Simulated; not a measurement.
`FC(F)Br` + SiH₄ → `FC([SiH3])Br` + H–F  (formal exchange of groups at a C–F bond)

Program: an electronic-structure code. Geometries: PBE0-D4/def2-TZVP. ΔE: electronic, gas phase. CCSD(T)/CBS is the MP2 limit (def2-TZVPP, def2-QZVPP) plus CCSD(T) − MP2 in def2-TZVPP, frozen cores. This one scheme is used for every species. Functionals use def2-TZVPP. B3LYP here is the variant with VWN-RPA as its local correlation; programs differ in this. For Br outer-core shells are correlated without core-valence functions, which leaves a few kJ/mol of doubt a bond. Scalar relativity is left out up to krypton.

CCSD(T)/CBS gives -0.43 eV.

(1) Another level gave -0.33 eV. Which?
A. B3LYP/def2-TZVPP
B. MP2/def2-TZVPP
C. CCSD(T)/def2-TZVPP
D. PBE-D4/def2-TZVPP

Largest T1 diagnostic among the species: 0.011.

Results:

(1) C. CCSD(T)/def2-TZVPP -0.33, B3LYP -0.19, MP2/def2-TZVPP -0.42, PBE-D4 -0.27 eV.

In def2-TZVPP, CCSD(T) changes the Hartree–Fock value by −0.23 eV (the triples alone add −0.02 eV) and MP2 changes it by −0.32 eV. The D4 term adds −0.08 eV with B3LYP and −0.05 eV with PBE0; it sums over pairs of atoms, weighted by their polarisabilities, and B3LYP, whose exchange is more repulsive, gets the larger term.

CCSD(T)/CBS has its own doubt, a few kJ/mol and more with outer-core shells, so smaller differences from it don't rank the levels.

Wall times of runs on species here (2 to 8 atoms): PBE-D4/def2-TZVPP single point (4 runs), 0.2 to 1.9 s each on 2 to 4 threads; MP2/def2-QZVPP single point (2 runs), 8.5 to 16 s each on 4 threads. The processor was Arm Neoverse V1 (where recorded). Some hosts were shared, so the times are rough. The program was a development build.
